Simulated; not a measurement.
(Me2Al-mu-NCS)2 (C₆H₁₂Al₂N₂S₂). The state is a singlet with charge 0. Geometry PBE-D4/def2-SVP; atoms count from 1.

```csv
atom,x (Å),y (Å),z (Å)
Al1,0.720,1.231,0.406
C2,0.496,1.828,2.261
C3,1.809,2.086,-0.984
N4,1.053,-0.744,0.380
C5,2.017,-1.425,0.725
S6,3.251,-2.297,1.167
Al7,-0.725,-1.229,-0.405
C8,-0.472,-1.802,-2.264
C9,-1.819,-2.112,0.962
N10,-1.066,0.745,-0.360
C11,-2.037,1.424,-0.687
S12,-3.280,2.295,-1.106
H13,1.470,1.864,2.795
H14,0.064,2.850,2.306
H15,-0.175,1.158,2.837
H16,1.473,3.128,-1.175
H17,2.878,2.141,-0.685
H18,1.761,1.538,-1.947
H19,-1.439,-1.835,-2.811
H20,0.204,-1.119,-2.822
H21,-0.034,-2.823,-2.317
H22,-1.483,-3.156,1.139
H23,-1.781,-1.581,1.936
H24,-2.885,-2.164,0.653
```

Single mean-field runs in def2-TZVP are fitted with def2-universal-jkfit.

Q: Estimate the Mulliken populations from the PBE0/def2-TZVP orbitals of the program.

A: 
| atom | charge (e) |
| --- | --- |
| Al1 | 0.40 |
| C2 | -0.57 |
| C3 | -0.57 |
| N4 | -0.15 |
| C5 | 0.16 |
| S6 | -0.11 |
| Al7 | 0.40 |
| C8 | -0.57 |
| C9 | -0.57 |
| N10 | -0.15 |
| C11 | 0.16 |
| S12 | -0.11 |
| H13 | 0.14 |
| H14 | 0.14 |
| H15 | 0.14 |
| H16 | 0.14 |
| H17 | 0.14 |
| H18 | 0.14 |
| H19 | 0.14 |
| H20 | 0.14 |
| H21 | 0.14 |
| H22 | 0.14 |
| H23 | 0.14 |
| H24 | 0.14 |
Mulliken values depend strongly on the basis.

Q: And the Mayer bond orders between heavy atoms (over 0.3)?

A: Al1–C2 1.04 (1.96 Å); Al1–C3 1.03 (1.96 Å); Al1–N4 0.58 (2.00 Å); Al1–N10 0.58 (2.00 Å); N4–C5 1.90 (1.23 Å); N4–Al7 0.58 (2.00 Å); C5–S6 2.15 (1.57 Å); Al7–C8 1.03 (1.96 Å); Al7–C9 1.04 (1.96 Å); Al7–N10 0.58 (2.00 Å); N10–C11 1.90 (1.23 Å); C11–S12 2.15 (1.57 Å).
